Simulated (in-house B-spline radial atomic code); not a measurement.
Whole-atom quantities along the 31-electron series, configuration [Ar] 3d10 4s2 4p1. Computed with a radial B-spline atomic code at the basis-set limit: non-relativistic Hartree-Fock, average of the configuration, point nuclei.

This level leaves out relativity, spin-orbit splitting included, which matters for heavy ions.

```json
{"ion": "Os45+", "Z": "76", "E/Z² (Eh)": "-2.5815", "Σ<r²> (bohr²)": "1.327", "n(0)/Z³ (bohr⁻³)": "0.71853", "Lamb diamagnetic shielding (ppm)": "7597.24", "repulsion over attraction": "0.083206"}
{"ion": "Ir46+", "Z": "77", "E/Z² (Eh)": "-2.5876", "Σ<r²> (bohr²)": "1.2839", "n(0)/Z³ (bohr⁻³)": "0.7189", "Lamb diamagnetic shielding (ppm)": "7707.11", "repulsion over attraction": "0.082223"}
{"ion": "Pt47+", "Z": "78", "E/Z² (Eh)": "-2.5936", "Σ<r²> (bohr²)": "1.2429", "n(0)/Z³ (bohr⁻³)": "0.71925", "Lamb diamagnetic shielding (ppm)": "7816.97", "repulsion over attraction": "0.081262"}
{"ion": "Au48+", "Z": "79", "E/Z² (Eh)": "-2.5994", "Σ<r²> (bohr²)": "1.2039", "n(0)/Z³ (bohr⁻³)": "0.7196", "Lamb diamagnetic shielding (ppm)": "7926.84", "repulsion over attraction": "0.080323"}
{"ion": "Hg49+", "Z": "80", "E/Z² (Eh)": "-2.6051", "Σ<r²> (bohr²)": "1.1666", "n(0)/Z³ (bohr⁻³)": "0.71994", "Lamb diamagnetic shielding (ppm)": "8036.7", "repulsion over attraction": "0.079405"}
{"ion": "Tl50+", "Z": "81", "E/Z² (Eh)": "-2.6106", "Σ<r²> (bohr²)": "1.1311", "n(0)/Z³ (bohr⁻³)": "0.72027", "Lamb diamagnetic shielding (ppm)": "8146.56", "repulsion over attraction": "0.078507"}
{"ion": "Pb51+", "Z": "82", "E/Z² (Eh)": "?", "Σ<r²> (bohr²)": "?", "n(0)/Z³ (bohr⁻³)": "?", "Lamb diamagnetic shielding (ppm)": "?", "repulsion over attraction": "?"}
{"ion": "Bi52+", "Z": "83", "E/Z² (Eh)": "?", "Σ<r²> (bohr²)": "?", "n(0)/Z³ (bohr⁻³)": "?", "Lamb diamagnetic shielding (ppm)": "?", "repulsion over attraction": "?"}
{"ion": "Po53+", "Z": "84", "E/Z² (Eh)": "-2.6265", "Σ<r²> (bohr²)": "1.0338", "n(0)/Z³ (bohr⁻³)": "0.72123", "Lamb diamagnetic shielding (ppm)": "8476.13", "repulsion over attraction": "0.075928"}
{"ion": "At54+", "Z": "85", "E/Z² (Eh)": "-2.6316", "Σ<r²> (bohr²)": "1.0042", "n(0)/Z³ (bohr⁻³)": "0.72153", "Lamb diamagnetic shielding (ppm)": "8585.99", "repulsion over attraction": "0.075104"}
{"ion": "Rn55+", "Z": "86", "E/Z² (Eh)": "-2.6366", "Σ<r²> (bohr²)": "0.97583", "n(0)/Z³ (bohr⁻³)": "0.72183", "Lamb diamagnetic shielding (ppm)": "8695.84", "repulsion over attraction": "0.074298"}
{"ion": "Fr56+", "Z": "87", "E/Z² (Eh)": "-2.6415", "Σ<r²> (bohr²)": "0.94866", "n(0)/Z³ (bohr⁻³)": "0.72212", "Lamb diamagnetic shielding (ppm)": "8805.7", "repulsion over attraction": "0.073509"}
{"ion": "Ra57+", "Z": "88", "E/Z² (Eh)": "-2.6462", "Σ<r²> (bohr²)": "0.92261", "n(0)/Z³ (bohr⁻³)": "0.72241", "Lamb diamagnetic shielding (ppm)": "8915.55", "repulsion over attraction": "0.072736"}
{"ion": "Ac58+", "Z": "89", "E/Z² (Eh)": "-2.6509", "Σ<r²> (bohr²)": "0.89763", "n(0)/Z³ (bohr⁻³)": "0.72269", "Lamb diamagnetic shielding (ppm)": "9025.4", "repulsion over attraction": "0.071979"}
{"ion": "Th59+", "Z": "90", "E/Z² (Eh)": "-2.6555", "Σ<r²> (bohr²)": "0.87366", "n(0)/Z³ (bohr⁻³)": "0.72296", "Lamb diamagnetic shielding (ppm)": "9135.25", "repulsion over attraction": "0.071237"}
{"ion": "Pa60+", "Z": "91", "E/Z² (Eh)": "-2.66", "Σ<r²> (bohr²)": "0.85064", "n(0)/Z³ (bohr⁻³)": "0.72323", "Lamb diamagnetic shielding (ppm)": "9245.1", "repulsion over attraction": "0.07051"}
{"ion": "U61+", "Z": "92", "E/Z² (Eh)": "-2.6644", "Σ<r²> (bohr²)": "0.82852", "n(0)/Z³ (bohr⁻³)": "0.72349", "Lamb diamagnetic shielding (ppm)": "9354.95", "repulsion over attraction": "0.069798"}
{"ion": "Np62+", "Z": "93", "E/Z² (Eh)": "-2.6687", "Σ<r²> (bohr²)": "0.80726", "n(0)/Z³ (bohr⁻³)": "0.72375", "Lamb diamagnetic shielding (ppm)": "9464.8", "repulsion over attraction": "0.069099"}
{"ion": "Pu63+", "Z": "94", "E/Z² (Eh)": "-2.6729", "Σ<r²> (bohr²)": "0.78681", "n(0)/Z³ (bohr⁻³)": "0.72401", "Lamb diamagnetic shielding (ppm)": "9574.65", "repulsion over attraction": "0.068414"}
{"ion": "Am64+", "Z": "95", "E/Z² (Eh)": "-2.677", "Σ<r²> (bohr²)": "0.76713", "n(0)/Z³ (bohr⁻³)": "0.72426", "Lamb diamagnetic shielding (ppm)": "9684.5", "repulsion over attraction": "0.067743"}
{"ion": "Cm65+", "Z": "96", "E/Z² (Eh)": "-2.6811", "Σ<r²> (bohr²)": "0.74819", "n(0)/Z³ (bohr⁻³)": "0.7245", "Lamb diamagnetic shielding (ppm)": "9794.34", "repulsion over attraction": "0.067084"}
{"ion": "Bk66+", "Z": "97", "E/Z² (Eh)": "-2.685", "Σ<r²> (bohr²)": "0.72994", "n(0)/Z³ (bohr⁻³)": "0.72474", "Lamb diamagnetic shielding (ppm)": "9904.19", "repulsion over attraction": "0.066438"}
{"ion": "Cf67+", "Z": "98", "E/Z² (Eh)": "?", "Σ<r²> (bohr²)": "?", "n(0)/Z³ (bohr⁻³)": "?", "Lamb diamagnetic shielding (ppm)": "?", "repulsion over attraction": "?"}
{"ion": "Es68+", "Z": "99", "E/Z² (Eh)": "-2.6928", "Σ<r²> (bohr²)": "0.6954", "n(0)/Z³ (bohr⁻³)": "0.7252", "Lamb diamagnetic shielding (ppm)": "10123.9", "repulsion over attraction": "0.065181"}
{"ion": "Fm69+", "Z": "100", "E/Z² (Eh)": "-2.6965", "Σ<r²> (bohr²)": "0.67905", "n(0)/Z³ (bohr⁻³)": "0.72543", "Lamb diamagnetic shielding (ppm)": "10233.7", "repulsion over attraction": "0.06457"}
```

Question: Fill in the row of Pb51+.

Answer: E/Z² (Eh): -2.616; Σ<r²> (bohr²): 1.0972; n(0)/Z³ (bohr⁻³): 0.7206; Lamb diamagnetic shielding (ppm): 8256.42; repulsion over attraction: 0.077628.

Question: Fill in the row of Bi52+.

Answer: E/Z² (Eh): -2.6214; Σ<r²> (bohr²): 1.0648; n(0)/Z³ (bohr⁻³): 0.72091; Lamb diamagnetic shielding (ppm): 8366.27; repulsion over attraction: 0.076769.

Question: Fill in the row of Cf67+.

Answer: E/Z² (Eh): -2.6889; Σ<r²> (bohr²): 0.71236; n(0)/Z³ (bohr⁻³): 0.72497; Lamb diamagnetic shielding (ppm): 10014; repulsion over attraction: 0.065803.

Question: With what power of Z does the column «Σ<r²> (bohr²)» change over this range?

Answer: A fit of the logarithm of its size against log Z from Z = 76 to 100 has slope -2.44. Unscreened non-relativistic hydrogenic orbitals would give -2.

Run times: 25 timed runs behind this needed 0.04 to 0.07 s of wall time each (median 0.07 s), on one thread (processor not recorded).
